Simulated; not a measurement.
Which method gave which barrier?

Saddle point of CH₅ClInN, singlet (CH₅ClInN ([CH3][In]([NH2])[Cl]) → CH₂ClIn ([CH2][In][Cl]) + NH₃ (still joined by a long In–N bond); bonds formed: N2–H4; bonds broken: C3–H4; bonds weakened to dative contacts: In1–N2), PBE0-D4/def2-TZVP structure:

In1  (-0.924, 0.335, 0.775)
N2  (1.285, 0.095, 0.328)
C3  (-0.807, -0.452, -1.188)
H4  (0.615, -0.287, -0.676)
Cl5  (-1.259, 1.195, 2.904)
H6  (1.885, 0.900, 0.183)
H7  (1.842, -0.617, 0.789)
H8  (-1.296, 0.238, -1.886)
H9  (-1.342, -1.408, -1.228)
(Å)

Computed with an electronic-structure code (basis: def2-TZVPP, with def2-QZVPP for the basis limit); correlated methods freeze the cores. Filled d shells of the heavier atoms are correlated. Core potentials replace the inner electrons of the atoms past krypton. The def2 sets are not built for correlating such inner shells, so the correlated values are less sure here. Extrapolation: Hartree–Fock as exp(−7.88 √X), correlation as X^−2.97. Four methods, as single points on the PBE0-D4 structures, gave these electronic barriers from the start structure: 48.92, 55.57, 59.41, 74.30 kcal/mol.

**Question.** The methods were, in alphabetical order, HF, MP2, r2SCAN-D4, SPW92. Which gave which? (A judgement: the text doesn't fix the answer.)

**Answer.** By the calculation: SPW92 48.92; r2SCAN-D4 55.57; MP2 59.41; HF 74.30 kcal/mol. For comparison, CCSD(T) at an estimated basis limit (MP2 extrapolated from triple and quadruple zeta, plus CCSD(T) − MP2 in triple zeta) gives 60.35 kcal/mol.

The T1 diagnostic stays at or below 0.016. The restricted Hartree–Fock reference is unstable towards an unrestricted one at one or more of these structures. A large double-excitation amplitude points to some diradical character; no triplet was computed.

Labels in which every atom is bracketed show which atoms are joined, not bond orders.

For scale, one of the runs: CCSD(T)/def2-TZVPP, 224 basis functions, launched by `dft run in.yaml --threads 4 --pin off --events-out ev --progress --plain --max-ram 9574MiB`. Time: 2.1 min of wall clock on 4 CPU threads of an Arm Neoverse V2; the host was shared. Peak host memory: 3.9 GiB.
